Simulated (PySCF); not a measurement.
## Calculated NMR parameters of Cc1cncn1[SiH2]O[SiH3]

| Item | Value |
| --- | --- |
| Formula | C4H10N2OSi2 |
| SMILES | Cc1cncn1[SiH2]O[SiH3] |
| Point group of the computed structure | C1 |
| Degrees of unsaturation | 3 |
| Carbon signals | 4 |
| Proton signals | 5 |

Bonds (- single, = double, # triple, : aromatic): C1-C2, C2:C3, C3:N4, N4:C5, C5:N6, N6-Si7, Si7-O8, O8-Si9, N6:C2. C1 carries H10, H11, H12; C3 carries H13; C5 carries H14; Si7 carries H15, H16; Si9 carries H17, H18, H19.

[PySCF 2.14: shielding tensors at PBE0/pcSseg-1 (GIAO); PBE0-D3(BJ)/def2-SVP geometry; single conformer; non-relativistic; isolated molecule; one averaged value for each set of equivalent atoms]

References, each an isolated molecule treated in the same way: TMS for $^{1}$H and $^{13}$C and $^{29}$Si; $^{15}$N vs NH3; $^{17}$O vs H2O.

```tsv
carbon	δC, type	δH (multiplicity)	HMBC from (2–3 bonds)	span of the C tensor (ppm)
C1	10.8, CH3	2.25 (s)	H13	28
C2	131.4, C	–	H14, H13, H15/H16, H10/H11/H12	163
C3	136.6, CH	7.02 (m)	H14, H10/H11/H12	142
C5	141.0, CH	7.28 (m)	H13, H15/H16	144
```

Other nuclei:
```csv
atoms,nucleus,environment,δ (ppm),σ (ppm)
H15/H16,$^{1}$H,"hydrogen on a silicon bonded to N, O",5.50,25.76
H17/H18/H19,$^{1}$H,hydrogen on a silicon bonded to O,5.25,26.02
Si9,$^{29}$Si,"silicon bonded to O, 3 H",-36.0,388.0
Si7,$^{29}$Si,"silicon bonded to N, O, 2 H",-36.7,388.7
N4,$^{15}$N,pyridine-type nitrogen of an azole,311.7,-46.0
N6,$^{15}$N,pyrrole-type ring nitrogen,192.7,73.0
O8,$^{17}$O,oxygen bonded to 2 Si,6.2,328.3
```

Carbon types of the structure: 1 × C, 2 × CH, 1 × CH3, leaving 5 H on heteroatoms. δC 141.0: aromatic CH between two ring heteroatoms. δC 136.6: aromatic CH next to a ring nitrogen. δC 131.4: substituted aromatic carbon next to a ring nitrogen. δH 7.28: hydrogen on an aromatic CH between two ring heteroatoms; it sits in the deshielding region of the aromatic ring current. δH 7.02: hydrogen on an aromatic CH next to a ring nitrogen; the ring current deshields protons in the ring plane.

Shifts are as computed. Against solution values, carbons near 30 ppm lie about +2 ppm off and those near 130 ppm about +5 ppm. Of 1309 compounds with measured shifts, 239 miss one by over three times the rms of a fit or turn the order of signals round; such compounds aren't used in these exercises. Experimental scales use liquid or dissolved standards, which lie at an offset from isolated NH3 (liquid NH3: subtract about 20 ppm) and H2O (liquid H2O: subtract about 36 ppm). Unscaled 15N shifts of sp2 nitrogen come out 20 to 40 ppm too high even then. Multiplicities follow the n + 1 count of equivalent neighbours, as no J values were calculated; m marks all less simple cases, F and P coupling included.

The PBE0/pcSseg-1 NMR shielding run behind this (19 atoms in its input) took 55 s (wall time) on one thread of Arm Neoverse V1, with a peak memory of 1 GiB. The host was shared, so the time is rough.
